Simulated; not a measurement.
The numbers below are computed, except where a source is named.
All-electron atom: Ni I in [Ar] 3d8 4s2 (the NIST ground configuration). Code: a radial shooting solver on a logarithmic mesh with Libxc functionals. Model: Dirac Kohn-Sham, BLYP, spin-unpolarised, spherical densities, finite nucleus; open shells fill j = l - 1/2 first; Fermi nuclear charge, rms radius 3.7757 fm.

Normalised radial functions P(r) = r R(r) (large component), r in bohr:

```
   r/bohr * 3p1/2, o 3p3/2, + 3d3/2 (the largest magnitude, 1.23, reaches the edge; | marks zero, & curves that meet)
 0.006105                             &
 0.006994                             &
 0.008013                             &
  0.00918                             &
  0.01052                             +&
  0.01205                             +&
  0.01381                             +&
  0.01594                             +&
  0.01827                             +o*
  0.02093                             + &
  0.02398                             + &
  0.02747                             +  &
  0.03147                             +  o*
  0.03606                             +   &
  0.04131                             +    &
  0.04733                             +     o*
  0.05422                             +      o*
  0.06212                             |+       &
  0.07117                             |+        &
  0.08154                             |+         o*
  0.09342                             | +          &
    0.107                             | +           &
   0.1226                             |  +          &
   0.1405                             |   +         &
   0.1609                             |     +      &
   0.1844                             |      +   &
   0.2113                             |       &+
    0.242                             |   &      +
   0.2773                            &|            +
   0.3177                      *o     |              +
    0.364                *o           |                +
    0.417           &                 |                  +
   0.4777      *o                     |                   +
   0.5473   *o                        |                    +
   0.6271  &                          |                     +
   0.7184   &                         |                    +
   0.8231     &                       |                   +
    0.943        &                    |                  +
     1.08            &                |                +
    1.248                o*           |              +
    1.429                    &        |            +
    1.638                       &     |          +
    1.876                         o*  |        +
     2.15                           & |      +
    2.463                            &|    +
    2.822                             &   +
    3.233                             &  +
    3.704                             & +
    4.243                             &+
    4.861                             &+
     5.57                             &
    6.381                             &
    7.311                             &
    8.376                             &
    9.596                             &
```

3p1/2: eigenvalue -72.638 eV, 1 radial node at r = 0.269 bohr, <r> = 0.772 bohr, 90 % of the charge inside 1.19 bohr. 3p3/2: eigenvalue -70.422 eV, 1 radial node at r = 0.273 bohr, <r> = 0.782 bohr, 90 % of the charge inside 1.21 bohr. 3d3/2: eigenvalue -8.904 eV, 0 radial nodes, <r> = 1.01 bohr, 90 % of the charge inside 1.78 bohr.

The run behind this took 0.12 s (wall time) on one thread (processor not recorded).
